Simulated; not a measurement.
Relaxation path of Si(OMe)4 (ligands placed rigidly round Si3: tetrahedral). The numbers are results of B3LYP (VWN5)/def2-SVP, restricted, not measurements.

SMILES: O(C)[Si](OC)(OC)OC
```xyz
21

C      0.3287     0.3931     2.7343
O     -0.3943    -0.4598     1.8827
Si    -0.3943    -0.4598     0.2574
O      1.1376    -0.4598    -0.2842
C      1.6224     0.1054    -1.4747
O     -1.1607     0.8677    -0.2846
C     -0.9104     2.1985     0.0911
O     -1.1602    -1.7864    -0.2842
C     -0.8797    -2.5106    -1.4566
H     -0.0670     1.4077     2.6779
H      1.3851     0.4125     2.4623
H      0.2180     0.0100     3.7497
H      2.7108     0.0392    -1.4481
H      1.3208     1.1512    -1.5616
H      1.2406    -0.4418    -2.3370
H     -1.2005     2.3607     1.1297
H      0.1482     2.4422    -0.0191
H     -1.5035     2.8402    -0.5621
H     -0.8509    -1.8501    -2.3257
H      0.0833    -3.0142    -1.3668
H     -1.6741    -3.2457    -1.5804
```
Charge 0, spin multiplicity 1.

Energy above the end point at the optimiser's evaluations (trial steps that it rejected included):

(evaluation, kcal/mol): (1, 9.73); (5, 4.86); (10, 3.99); (14, 3.19); (18, 2.80); (23, 2.58); (27, 2.46); (32, 1.47); (36, 0.40); (40, 0.13); (45, 0.00); (49, 0.00)

Distances along the way (Å):

```csv
evaluation,Si3–O8,Si3–O4,O2–Si3
1,1.62,1.62,1.63
10,1.64,1.66,1.64
20,1.65,1.65,1.64
29,1.65,1.66,1.64
39,1.65,1.65,1.65
49,1.65,1.65,1.65
```

Outcome: the intended bonds are there, in a shape that is tetrahedral; minimum (S4). On the way the run lingered on a plateau 2.79 kcal/mol above its end.
